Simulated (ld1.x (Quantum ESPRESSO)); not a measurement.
## Cl: excitation energies, all-electron against TM

```json
{
 "Element": "chlorine",
 "Generator": "ld1.x (Quantum ESPRESSO) 7.5",
 "Type": "norm-conserving Troullier–Martins (Kleinman–Bylander form)",
 "Functional": "PBE",
 "Relativity": "scalar-relativistic",
 "Frozen core": "[He]",
 "Valence charge": "15",
 "Reference configuration": "2s2 2p6 3s2 3p4.5 (charge +0.5)",
 "Partial waves": "2p (bound): rc 0.50 bohr; 3d channel at 0.05 Ry: rc 0.75 bohr; 2s (bound): rc 0.70 bohr",
 "Local potential": "the s channel",
 "Core correction": "Bessel-smoothed model core inside 0.40 bohr"
}
```

Occupied shells without a wave of their own: 3p, 3s. They enter only through the test configuration that unscreens the potential, and ld1.x also counts them in the model core charge.

Energies are relative to the spin-unpolarised reference configuration 2s2 2p6 3s2 3p4.5; without spin polarisation the order of configurations can differ from experiment.

ld1.x takes every shell without a wave as core, so the model core holds the 3p, 3s electrons as well and exchange and correlation see them twice. This cancels in the reference configuration, but the file is broken for other ones, and its errors say nothing about a proper core correction.

| valence configuration | charge | ΔE all-electron (eV) | error AE − PS (meV) |
| --- | --- | --- | --- |
| 2s2 2p6 3s2 3p5 | 0 | -5.583 | +144 |
| 2s2 2p6 3s2 3p4 | +1 | 8.293 | -253 |
| 2s2 2p6 3s2 3p3 | +2 | 33.740 | -1123 |
| 2s2 2p5 3s2 3p5 | +1 | 204.579 | +512 |
| 2s2 2p6 3s1 3p6 | 0 | 6.571 | -887 |
| 2s1 2p6 3s2 3p5 | +1 | 263.765 | +75 |
| 2s2 2p6 3s2 3p1 | +4 | 124.290 | -4630 |

A Bessel basis up to 400 Ry misses an occupied level by 0.08 Ry, so cutoffs and ghosts were not judged. The potential misses its own reference levels by up to 1.4 eV, so it is not fit for use.

Timing: the run behind this needed 1.3 s on one thread (processor not recorded).
